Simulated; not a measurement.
Molecule: H4O2, charge 1, multiplicity 2. It need not be the lowest isomer of its formula. 
Geometry from a B3LYP-D3(BJ)/def2-TZVP optimisation:
SMILES: [OH3+].[OH]
```xyz
6

O     -1.1516    -0.0702     0.1397
H     -0.0897    -0.0508    -0.0059
H     -1.4965     0.6298     0.7235
H     -1.5405    -0.9373     0.3526
O      1.3123     0.1595    -0.1707
H      1.8413    -0.3556    -0.8223
```
Charge +1, spin multiplicity 2.

Basis-set convergence of Hartree-Fock and CCSD correlation energies (hartree) with the program. Cores are frozen in the correlated levels unless marked. UHF or UKS for open shells. Spin-orbit coupling is left out. Non-relativistic.

```json
[
 {"basis": "aug-cc-pVDZ", "functions": "82", "E(HF)": "-151.74940", "E(corr, CCSD)": "-0.40618"},
 {"basis": "aug-cc-pVTZ", "functions": "184", "E(HF)": "?", "E(corr, CCSD)": "?"}
]
```

**Question.** Some entries are withheld; supply them.

**Answer.** 
- aug-cc-pVTZ, E(HF): -151.78938
- aug-cc-pVTZ, E(corr, CCSD): -0.49291
